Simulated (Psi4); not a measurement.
Intended: CHCl2, charge -1, singlet, at a GFN2-xTB geometry (a gas-phase anion, which may not be bound at this level), Psi4 1.11 with WB97X/6-31G.

The Psi4 input:
```
memory 2 GB

molecule {
-1 1
C    -0.12314110   -0.01095061
Cl   -0.00135195    1.46667290   -0.18181659
Cl   -0.00783095   -1.46169315   -0.21812909
H     0.89495595   -0.01895205    1.36867808
}

set basis 6-31g

energy('wb97x')
print_variables()
```

The log (banner, timings and long lists left out):

```
Traceback (most recent call last):
  File "psi4", line 375, in <module>
  File "<string>", line 15, in <module>
  File "site-packages/psi4/driver/molutil.py", line 285, in geometry
  File "site-packages/qcelemental/molparse/from_string.py", line 263, in from_string
  File "site-packages/qcelemental/molparse/from_string.py", line 243, in from_string
  File "site-packages/qcelemental/molparse/from_string.py", line 190, in parse_as_xyz_ish

qcelemental.exceptions.MoleculeFormatError: Unprocessable Molecule remnants under [psi4, xyz, xyz+, psi4+]:
-1 1

Printing out the relevant lines from the Psithon --> Python processed input file:
    from psi4.driver.wrapper_database import database, db, DB_RGT, DB_RXN
    from psi4.driver.wrapper_autofrag import auto_fragments
    psi4_io = core.IOManager.shared_object()
    core.set_memory_bytes(2000000000)

--> geometry("""
    -1 1
    C    -0.12314110   -0.01095061
    Cl   -0.00135195    1.46667290   -0.18181659
    Cl   -0.00783095   -1.46169315   -0.21812909
    H     0.89495595   -0.01895205    1.36867808

!------------------------------------------------------------------!
!                                                                  !
!  Unprocessable Molecule remnants under [psi4, xyz, xyz+, psi4+]: !
! -1 1                                                             !
!                                                                  !
!------------------------------------------------------------------!
```

**Question.** What went wrong, and how is it mended?

**Answer.** The z coordinate of atom 1 was lost. The program stops before any SCF cycle: `qcelemental.exceptions.MoleculeFormatError: Unprocessable Molecule remnants under [psi4, xyz, xyz+, psi4+]:`. Mend: give three coordinates.
```diff
 -1 1
-C    -0.12314110   -0.01095061
+  C    -0.12314110   -0.01095061    0.90506640
```
The mended run converges to -958.96529 Eh.
